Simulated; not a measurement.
The hassium ion Hs+, 107 electrons, occupied as [Rn] 5f14 6d5 7p2 (not the ground configuration).

Method: scalar-relativistic Kohn-Sham, r2SCAN, spin-polarised, spherical densities, finite nucleus; open shells are filled with parallel spins first (spin-orbit coupling, left out, can overturn this in heavy ions); meta-GGA in the generalised Kohn-Sham scheme; Fermi nuclear charge, rms radius 5.97 fm (estimated from 0.836 A^(1/3) + 0.57 fm); computed with a radial shooting solver on a logarithmic mesh with Libxc functionals.

Energy parts (Ry):
part                        energy
total                  -85059.5277
kinetic                109254.4847
electron-nucleus      -223612.2462
Hartree                 30569.8642
exchange-correlation    -1271.6304

Orbitals (lengths in bohr, moments of r in powers of bohr; <r^-3> diverges for s and p1/2; r(90%) holds 90 % of the orbital's charge):
orbital  occ.  eigenvalue (Ry)  <r^-3>  r(90%)
1s up       1        -12811.90       -  0.0199
1s down     1        -12811.90       -  0.0199
2s up       1        -2565.798       -  0.0696
2s down     1        -2565.782       -  0.0696
2p up       3        -1976.885   97510  0.0717
2p down     3        -1976.870   97510  0.0717
3s up       1        -682.3179       -   0.169
3s down     1        -682.3159       -   0.169
3p up       3        -523.9104   25300   0.185
3p down     3        -523.9079   25300   0.185
3d up       5        -419.7969    2336   0.175
3d down     5        -419.7876    2336   0.175
4s up       1        -191.8381       -   0.350
4s down     1        -191.8273       -   0.350
4p up       3        -140.3897    7230   0.391
4p down     3        -140.3824    7229   0.391
4d up       5        -100.5484   626.9   0.413
4d down     5        -100.5379   626.8   0.413
4f up       7        -62.48008   146.3   0.408
4f down     7        -62.46897   146.3   0.408
5s up       1        -48.38398       -   0.687
5s down     1        -48.34877       -   0.688
5p up       3        -31.59525    1971   0.794
5p down     3        -31.56788    1969   0.794
5d up       5        -17.34563   149.2   0.920
5d down     5        -17.32319   149.1   0.919
5f up       7         -4.23813   23.31    1.23
5f down     7         -4.18423   23.61    1.21
6s up       1         -8.86929       -    1.46
6s down     1         -8.76160       -    1.44
6p up       3         -4.64781   346.9    1.86
6p down     3         -4.40952   367.6    1.82
6d up       5         -1.40564   14.42    2.84
6d down     0         -1.02395   15.61    2.84
7p up       2         -0.71751   40.79    5.02

The highest occupied level is 7p up at -9.762 eV. The configuration is held as typed, so some empty levels lie below it. The electron density at the nucleus is 2.819e+07 e/bohr^3 (large components only). Summed over all electrons, <r^2> = 81.86 bohr^2, which gives a Langevin (diamagnetic) susceptibility term of -64.8 x 10^-6 cm^3/mol. The density falls to 0.001 e/bohr^3 at r = 4.85 bohr.

The calculation behind this took 0.34 s of wall time on one thread (processor not recorded).
